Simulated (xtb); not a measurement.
xtb input (GFN1-xTB):

```bash
xtb mol.xyz --gfn 1 --sp --chrg 0 --uhf 1
```
mol.xyz:
```
3

Ti     1.12684954    -0.41087601     0.01085392
O      2.11951871    -0.39208638    -1.26634104
Br    -1.19276684     0.34788467     0.28262691
```

End of the output:

```
         :::::::::::::::::::::::::::::::::::::::::::::::::::::
         ::                     SUMMARY                     ::
         :::::::::::::::::::::::::::::::::::::::::::::::::::::
         :: total energy              -9.863054738372 Eh    ::
         :: gradient norm              0.033549684188 Eh/a0 ::
         :: HOMO-LUMO gap              0.365063233568 eV    ::
         ::.................................................::
         :: SCC energy                -9.899139168098 Eh    ::
         :: -> electrostatic           0.093494742332 Eh    ::
         :: repulsion energy           0.036809453814 Eh    ::
         :: dispersion energy         -0.000725024087 Eh    ::
         :: halogen bond corr.        -0.000000000000 Eh    ::
         :: add. restraining           0.000000000000 Eh    ::
         :: total charge               0.000000000000 e     ::
         :::::::::::::::::::::::::::::::::::::::::::::::::::::

           -------------------------------------------------
          |                Property Printout                |
           -------------------------------------------------

    * Orbital Energies and Occupations

         #    Occupation            Energy/Eh            Energy/eV
      -------------------------------------------------------------
         1        2.0000           -0.7791940             -21.2029
         2        2.0000           -0.7328130             -19.9409
         3        2.0000           -0.5430402             -14.7769
         4        2.0000           -0.4920726             -13.3900
         5        2.0000           -0.4905769             -13.3493
         6        2.0000           -0.4755893             -12.9414
         7        2.0000           -0.4708912             -12.8136
         8        2.0000           -0.4696082             -12.7787
         9        0.9991           -0.3738217             -10.1722 (HOMO)
        10        0.0008           -0.3604059              -9.8071 (LUMO)
        11        0.0001           -0.3584483              -9.7539
        12                         -0.3333269              -9.0703
        13                         -0.3199930              -8.7075
        14                         -0.2203727              -5.9966
        15                         -0.1798461              -4.8939
        16                         -0.1186494              -3.2286
        17                         -0.1182210              -3.2170
        18                         -0.1165806              -3.1723
        19                         -0.0850555              -2.3145
        20                         -0.0799672              -2.1760
       ...                                ...                  ...
        22                          0.3038962               8.2694
      -------------------------------------------------------------
                  HL-Gap            0.0134158 Eh            0.3651 eV
             Fermi-level           -0.3944429 Eh          -10.7333 eV

  Mulliken/CM5 charges         n(s)   n(p)   n(d)
     1Ti    0.65662  0.98513   1.089  0.837  1.417
     2O    -0.56569 -0.84399   1.592  4.974  0.000
     3Br   -0.09093 -0.14114   1.850  5.241 -0.000

Wiberg/Mayer (AO) data.
largest (>0.10) Wiberg bond orders for each atom

 ---------------------------------------------------------------------------
     #   Z sym  total        # sym  WBO       # sym  WBO       # sym  WBO
Note: The following floating-point exceptions are signalling: IEEE_UNDERFLOW_FLAG IEEE_DENORMAL
normal termination of xtb
 ---------------------------------------------------------------------------
     1  22 Ti   3.461 --     2 O    2.173     3 Br   1.287
     2   8 O    2.285 --     1 Ti   2.173     3 Br   0.111
     3  35 Br   1.399 --     1 Ti   1.287     2 O    0.111
 ---------------------------------------------------------------------------

Topologies differ in total number of bonds
Writing topology from bond orders to xtbtopo.mol

 dipole moment from electron density (au)
     X       Y       Z
  -0.5032  -0.4323   2.0763  total (Debye):    5.540

           -------------------------------------------------
          | TOTAL ENERGY               -9.863054738372 Eh   |
          | GRADIENT NORM               0.033549684188 Eh/α |
          | HOMO-LUMO GAP               0.365063233568 eV   |
           -------------------------------------------------

------------------------------------------------------------------------
------------------------------------------------------------------------
 total:
 SCF:
```
